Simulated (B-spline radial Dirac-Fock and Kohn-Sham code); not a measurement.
**Scattering functions of Te⁴⁺**

System: the Te⁴⁺ ion, configuration 1s2 2s2 2p6 3s2 3p6 3d10 4s2 4p6 4d9 5s2 5p1 (an excited configuration).

Model: Dirac-Fock orbitals of the configuration average with a finite nucleus. Program: a radial finite-basis atomic code. f₀ is the Fourier transform of the spherical electron density, S the Waller-Hartree incoherent function, and s = sin θ/λ. The electron scattering factor follows from the Mott-Bethe formula f_e = 0.023934 Å⁻¹·(Z − f₀)/s².

| s (Å⁻¹) | f₀ | S | f_e (Å) |
| --- | --- | --- | --- |
| 0 | 48.000 | 0.000 | – |
| 0.05 | 47.463 | 0.625 | 43.440 |
| 0.1 | 45.961 | 2.230 | 14.454 |
| 0.15 | 43.773 | 4.247 | 8.752 |
| 0.2 | 41.224 | 6.244 | 6.448 |
| 0.25 | 38.583 | 8.077 | 5.138 |
| 0.3 | 36.014 | 9.771 | 4.251 |
| 0.35 | 33.597 | 11.373 | 3.596 |
| 0.4 | 31.361 | 12.901 | 3.087 |
| 0.45 | 29.310 | 14.355 | 2.682 |
| 0.5 | 27.446 | 15.737 | 2.351 |
| 0.6 | 24.268 | 18.320 | 1.844 |
| 0.7 | 21.770 | 20.713 | 1.477 |
| 0.8 | 19.830 | 22.900 | 1.203 |
| 0.9 | 18.289 | 24.836 | 0.996 |
| 1 | 16.997 | 26.505 | 0.838 |
| 1.1 | 15.841 | 27.936 | 0.715 |
| 1.2 | 14.755 | 29.179 | 0.619 |
| 1.4 | 12.696 | 31.283 | 0.480 |
| 1.6 | 10.815 | 33.058 | 0.385 |
| 1.8 | 9.209 | 34.603 | 0.316 |
| 2 | 7.930 | 35.957 | 0.264 |
| 2.5 | 5.983 | 38.657 | 0.176 |
| 3 | 5.039 | 40.631 | 0.125 |
| 3.5 | 4.389 | 42.115 | 0.093 |
| 4 | 3.788 | 43.252 | 0.072 |
| 5 | 2.722 | 44.791 | 0.047 |
| 6 | 1.986 | 45.688 | 0.033 |

f₀ starts at the number of electrons, 48, and has fallen to half at s ≈ 0.61 Å⁻¹. The sum of ⟨r²⟩ over the electrons is 29.71 bohr². For an ion f_e diverges as s goes to zero, because of the net charge.

Values without a named source are computed, but for edge energies of neutral atoms, which are taken from tables.
